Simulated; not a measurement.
Hf2C2. Charge 0, multiplicity 5. Geometry B3LYP-D4/def2-TZVP.

```csv
atom,x (Å),y (Å),z (Å)
Hf1,0.0185,-1.1370,-1.5898
Hf2,-0.0074,1.1361,1.5906
C3,0.0694,0.5832,-0.4164
C4,-0.0804,-0.5823,0.4156
```

In the def2 sets Hf takes a core potential; there is no spin–orbit coupling. HSE06 is defined as in plane-wave codes, on full-range PBE exchange. At PBE0-D4/def2-TZVP a triplet of charge 0 lies 0.33 eV below the quintet, each at its own geometry. The structure comes from a short search, and lower isomers may exist.

**Question.** Estimate the α-spin orbital energies around the gap (eV) with HF/def2-TZVP, PBE0-D4/def2-TZVP, HSE06-D4/def2-TZVP, BHLYP-D4/def2-TZVP, ωB97X-V/def2-TZVP.

**Answer.** 
```json
{"orbital": "HOMO−13", "HF/def2-TZVP": "-42.48", "PBE0-D4/def2-TZVP": "-35.54", "HSE06-D4/def2-TZVP": "-35.11", "BHLYP-D4/def2-TZVP": "-38.03", "ωB97X-V/def2-TZVP": "-38.34"}
{"orbital": "HOMO−12", "HF/def2-TZVP": "-42.47", "PBE0-D4/def2-TZVP": "-35.46", "HSE06-D4/def2-TZVP": "-35.04", "BHLYP-D4/def2-TZVP": "-37.91", "ωB97X-V/def2-TZVP": "-38.30"}
{"orbital": "HOMO−11", "HF/def2-TZVP": "-42.47", "PBE0-D4/def2-TZVP": "-35.31", "HSE06-D4/def2-TZVP": "-34.88", "BHLYP-D4/def2-TZVP": "-37.84", "ωB97X-V/def2-TZVP": "-38.11"}
{"orbital": "HOMO−10", "HF/def2-TZVP": "-42.26", "PBE0-D4/def2-TZVP": "-35.31", "HSE06-D4/def2-TZVP": "-34.88", "BHLYP-D4/def2-TZVP": "-37.83", "ωB97X-V/def2-TZVP": "-38.10"}
{"orbital": "HOMO−9", "HF/def2-TZVP": "-24.87", "PBE0-D4/def2-TZVP": "-19.11", "HSE06-D4/def2-TZVP": "-18.70", "BHLYP-D4/def2-TZVP": "-21.12", "ωB97X-V/def2-TZVP": "-21.79"}
{"orbital": "HOMO−8", "HF/def2-TZVP": "-15.01", "PBE0-D4/def2-TZVP": "-10.97", "HSE06-D4/def2-TZVP": "-10.56", "BHLYP-D4/def2-TZVP": "-12.44", "ωB97X-V/def2-TZVP": "-13.57"}
{"orbital": "HOMO−7", "HF/def2-TZVP": "-11.72", "PBE0-D4/def2-TZVP": "-8.65", "HSE06-D4/def2-TZVP": "-8.26", "BHLYP-D4/def2-TZVP": "-9.70", "ωB97X-V/def2-TZVP": "-10.89"}
{"orbital": "HOMO−6", "HF/def2-TZVP": "-9.78", "PBE0-D4/def2-TZVP": "-8.01", "HSE06-D4/def2-TZVP": "-7.61", "BHLYP-D4/def2-TZVP": "-8.63", "ωB97X-V/def2-TZVP": "-10.11"}
{"orbital": "HOMO−5", "HF/def2-TZVP": "-9.54", "PBE0-D4/def2-TZVP": "-7.06", "HSE06-D4/def2-TZVP": "-6.66", "BHLYP-D4/def2-TZVP": "-7.99", "ωB97X-V/def2-TZVP": "-9.24"}
{"orbital": "HOMO−4", "HF/def2-TZVP": "-7.48", "PBE0-D4/def2-TZVP": "-5.38", "HSE06-D4/def2-TZVP": "-5.01", "BHLYP-D4/def2-TZVP": "-6.12", "ωB97X-V/def2-TZVP": "-7.34"}
{"orbital": "HOMO−3", "HF/def2-TZVP": "-7.13", "PBE0-D4/def2-TZVP": "-4.75", "HSE06-D4/def2-TZVP": "-4.37", "BHLYP-D4/def2-TZVP": "-5.23", "ωB97X-V/def2-TZVP": "-6.45"}
{"orbital": "HOMO−2", "HF/def2-TZVP": "-6.58", "PBE0-D4/def2-TZVP": "-4.56", "HSE06-D4/def2-TZVP": "-4.19", "BHLYP-D4/def2-TZVP": "-5.18", "ωB97X-V/def2-TZVP": "-6.40"}
{"orbital": "HOMO−1", "HF/def2-TZVP": "-6.32", "PBE0-D4/def2-TZVP": "-4.33", "HSE06-D4/def2-TZVP": "-3.93", "BHLYP-D4/def2-TZVP": "-5.06", "ωB97X-V/def2-TZVP": "-6.23"}
{"orbital": "HOMO", "HF/def2-TZVP": "-6.23", "PBE0-D4/def2-TZVP": "-3.65", "HSE06-D4/def2-TZVP": "-3.26", "BHLYP-D4/def2-TZVP": "-4.53", "ωB97X-V/def2-TZVP": "-5.66"}
{"orbital": "LUMO", "HF/def2-TZVP": "0.96", "PBE0-D4/def2-TZVP": "-1.54", "HSE06-D4/def2-TZVP": "-1.91", "BHLYP-D4/def2-TZVP": "-0.47", "ωB97X-V/def2-TZVP": "0.62"}
{"orbital": "LUMO+1", "HF/def2-TZVP": "1.06", "PBE0-D4/def2-TZVP": "-1.44", "HSE06-D4/def2-TZVP": "-1.81", "BHLYP-D4/def2-TZVP": "-0.39", "ωB97X-V/def2-TZVP": "0.66"}
{"orbital": "LUMO+2", "HF/def2-TZVP": "1.17", "PBE0-D4/def2-TZVP": "-1.23", "HSE06-D4/def2-TZVP": "-1.59", "BHLYP-D4/def2-TZVP": "-0.37", "ωB97X-V/def2-TZVP": "0.73"}
{"orbital": "LUMO+3", "HF/def2-TZVP": "1.51", "PBE0-D4/def2-TZVP": "-1.15", "HSE06-D4/def2-TZVP": "-1.50", "BHLYP-D4/def2-TZVP": "-0.33", "ωB97X-V/def2-TZVP": "0.73"}
{"orbital": "LUMO+4", "HF/def2-TZVP": "1.53", "PBE0-D4/def2-TZVP": "-1.00", "HSE06-D4/def2-TZVP": "-1.35", "BHLYP-D4/def2-TZVP": "-0.07", "ωB97X-V/def2-TZVP": "0.98"}
{"orbital": "LUMO+5", "HF/def2-TZVP": "1.59", "PBE0-D4/def2-TZVP": "-0.78", "HSE06-D4/def2-TZVP": "-1.16", "BHLYP-D4/def2-TZVP": "0.31", "ωB97X-V/def2-TZVP": "1.36"}
{"orbital": "β HOMO", "HF/def2-TZVP": "-7.15", "PBE0-D4/def2-TZVP": "-5.06", "HSE06-D4/def2-TZVP": "-4.68", "BHLYP-D4/def2-TZVP": "-5.83", "ωB97X-V/def2-TZVP": "-7.09"}
{"orbital": "β LUMO", "HF/def2-TZVP": "0.68", "PBE0-D4/def2-TZVP": "-2.00", "HSE06-D4/def2-TZVP": "-2.36", "BHLYP-D4/def2-TZVP": "-1.58", "ωB97X-V/def2-TZVP": "-0.24"}
```

Time and hardware: 5 timed runs behind this (inputs of 4 atoms) needed 6 to 58 s of wall time each (median 13 s), on 4 threads of Arm Neoverse N1. For example: PBE0-D4/def2-TZVP single point, 13 s; BHLYP-D4/def2-TZVP single point, 16 s; wB97X-V/def2-TZVP single point, 58 s. Launch command: `dft run in.yaml --threads 4 --pin off --events-out ev --progress --plain --max-ram 3916MiB`. This isn't a like-for-like benchmark. The hosts were shared with other jobs. The program was a development build.
